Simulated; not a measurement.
Species: Np2+. Configuration: [Rn] 5f5 (the NIST ground configuration).

All-electron calculation, scalar-relativistic Kohn-Sham, PBEsol, spin-unpolarised, spherical densities, finite nucleus; Fermi nuclear charge, rms radius 5.7436 fm. Program: a radial shooting solver on a logarithmic mesh with Libxc functionals.

Energy parts (hartree):
part                       energy
total                 -28740.7325
kinetic                33902.6526
electron-nucleus      -72820.1716
Hartree                10650.7473
exchange-correlation    -473.9608

Orbitals (lengths in bohr, moments of r in powers of bohr; r(max) is where P^2 peaks):
\begin{tabular}{lrrrr}
orbital & occ. & eigenvalue (hartree) & <1/r> & r(max) \\ \hline
1s & 2 & -4373.017 & 124.9 & 0.007975 \\
2s & 2 & -821.4573 & 29.46 & 0.04753 \\
2p & 6 & -680.5646 & 24.49 & 0.04071 \\
3s & 2 & -208.4241 & 10.85 & 0.1346 \\
3p & 6 & -169.3946 & 9.456 & 0.1376 \\
3d & 10 & -135.9534 & 8.764 & 0.1125 \\
4s & 2 & -53.71161 & 4.742 & 0.2995 \\
4p & 6 & -40.95926 & 4.162 & 0.3206 \\
4d & 10 & -28.27695 & 3.760 & 0.3235 \\
4f & 14 & -14.90101 & 3.418 & 0.2803 \\
5s & 2 & -12.27569 & 2.147 & 0.6206 \\
5p & 6 & -8.30685 & 1.849 & 0.6901 \\
5d & 10 & -4.17429 & 1.533 & 0.7795 \\
5f & 5 & -0.52705 & 0.9319 & 1.032 \\
6s & 2 & -2.21395 & 0.9080 & 1.324 \\
6p & 6 & -1.28543 & 0.7162 & 1.593 \\
\end{tabular}

The highest occupied level is 5f at -14.342 eV. Summed over all electrons, <r^2> = 57.63 bohr^2, which gives a Langevin (diamagnetic) susceptibility term of -45.6 x 10^-6 cm^3/mol. For comparison, the ionisation energy in NIST's Atomic Spectra Database is 19.7 eV (semi-empirical). In exact Kohn-Sham theory the highest level is minus the ionisation energy, but local and semilocal functionals leave it too shallow, through self-interaction and a potential that decays too fast; potentials with the right tail come closer. The density falls to 0.001 e/bohr^3 at r = 3.79 bohr. The electron density at the nucleus is 7.456e+06 e/bohr^3 (large components only).

Beside tabulated values, note that spin-unpolarised runs miss the spin-polarisation part of the exchange energy of open shells, and scalar-relativistic runs lack spin-orbit coupling.

Time and hardware: the run behind this took 0.19 s of wall time on one thread (processor not recorded).
